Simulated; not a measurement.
Bond length: PBE against PBE0 for 12 species with C–Si bonds (Å; each level at its own relaxed geometries; where no basis is named, def2-TZVP; DFT functionals carry a dispersion term only where D3 is named).

```
species                                                                   quantity    PBE   PBE0  PBE − PBE0
------------------------------------------------------------------  --------------  -----  -----  ----------
C2H5ClSi2 (SMILES [SiH3][SiH2]C#CCl), singlet                       mean C–Si bond  1.823  1.820      +0.003
CH4Cl2Si (SMILES [SiH3]C(Cl)Cl), singlet                            mean C–Si bond  1.909  1.898      +0.010
CH8OSi2, C[SiH2]O[SiH3] (Cs), singlet                               mean C–Si bond  1.868  1.857      +0.011
C2H9FSi2 (SMILES FC[SiH2]C[SiH3]), singlet                          mean C–Si bond  1.891  1.879      +0.012
C2H8F2Si2 (SMILES C[SiH2][Si@@H](F)CF), singlet                     mean C–Si bond  1.899  1.887      +0.012
C2H4OSi2, bonds 1 C–C, 2 C–H, 2 C–Si, 2 H–Si, 2 O–Si (Cs), singlet  mean C–Si bond  1.903  1.891      +0.012
CH6Cl2Si2 (SMILES ClC[SiH2][SiH2]Cl), singlet                       mean C–Si bond  1.900  1.888      +0.012
CH6F2Si2 (SMILES F[SiH](F)C[SiH3]), singlet                         mean C–Si bond  1.872  1.859      +0.012
C2H9ClSi2 (SMILES [SiH3][SiH2]CCCl), singlet                        mean C–Si bond  1.908  1.894      +0.014
CH2F2Si, C=[Si](F)F (C2v), singlet                                  mean C–Si bond  1.687  1.673      +0.014
C2H2F2Si (SMILES FC1=C[Si@@H]1F), singlet                           mean C–Si bond  1.806  1.789      +0.017
C2H4OSi (SMILES OC1=C[SiH2]1), singlet                              mean C–Si bond  1.826  1.809      +0.017
```

Over these rows PBE lies above PBE0 in 12 and below it in 0. Mean signed difference +0.012 Å (median +0.012), mean absolute 0.012 Å. Range: +0.003 (C2H5ClSi2 (SMILES [SiH3][SiH2]C#CCl), singlet) to +0.017 (C2H2F2Si (SMILES FC1=C[Si@@H]1F), singlet); nearest: C2H5ClSi2 (SMILES [SiH3][SiH2]C#CCl), singlet.

PBE0 is itself an approximate functional, so these are differences between two approximations. How the rows were picked: each rests on the lowest structure that PBE0 found for a species, here main-group singlets alone whose bonds of this kind lie within 0.06 Å of each other, and only if it has the bonds drawn (isomer and cluster sets apart). 65 such values of this class stand on points that pass the checks (modes over 15 cm⁻¹, clear bonding, no singlet with degenerate open orbitals and, where defined, T1 under 0.022 for singlets or 0.03 for open shells and <S²> within 0.1 of the pure value); species with a large T1 in CCSD(T) are not taken. For 64 of them PBE reaches like points (same bonds, angles within 12°, torsions within 30°, angle sums at three-coordinate atoms within 8°) that pass too; the other 1 are left out, so the spread may be understated. These 12, one a species, are a random draw from those not tabulated elsewhere. Differences are taken before rounding.
